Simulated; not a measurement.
Calculated with an electronic-structure code (gas phase, PBE0-D4/def2-TZVP geometries, no zero-point term in ΔE). CCSD(T)/CBS is the MP2 limit (def2-TZVPP, def2-QZVPP) plus CCSD(T) − MP2 in def2-TZVPP, frozen cores. Functionals use def2-TZVPP. B3LYP here is the variant with VWN-RPA as its local correlation; programs differ in this. One conformer a species, not always the lowest.

Reaction (substitution at a C–C bond): `CC(C)F` + `O[Si]1(F)CO1` → `CO[Si]1(F)CO1` + `CCF`

```tsv
level	ΔE (kcal/mol)	difference from CCSD(T)/CBS
PBE-D4	17.5	-1.2
PBE0-D4	17.9	-0.8
B3LYP-D4	16.1	-2.6
ωB97M-V	18.1	-0.6
PBE	17.4	-1.3
B3LYP	15.9	-2.8
HF/def2-TZVPP	15.1	-3.6
SCS-MP2/def2-QZVPP	18.2	-0.5
HF/CBS(def2)	14.9	-3.8
CCSD/CBS(def2)	18.4	-0.3
CCSD(T)/CBS	18.7	0
```

Largest T1 diagnostic among the species: 0.013.

In def2-TZVPP, CCSD(T) changes the Hartree–Fock value by +3.2 kcal/mol (the triples alone add +0.3 kcal/mol) and MP2 changes it by +4.5 kcal/mol.

CCSD(T)/CBS has its own doubt, a few kJ/mol and more with outer-core shells, so smaller differences from it don't rank the levels.

Wall-clock times of runs on species here (8 to 11 atoms): PBE-D4/def2-TZVPP single point (4 runs), 1.6 to 3 s each on 2 to 4 threads; PBE0-D4/def2-TZVP vibrational analysis (3 runs), 30 s to 2.4 min each on 2 threads. The processor was Arm Neoverse V1 (where recorded). Some hosts were shared with other jobs. The program was a development build.
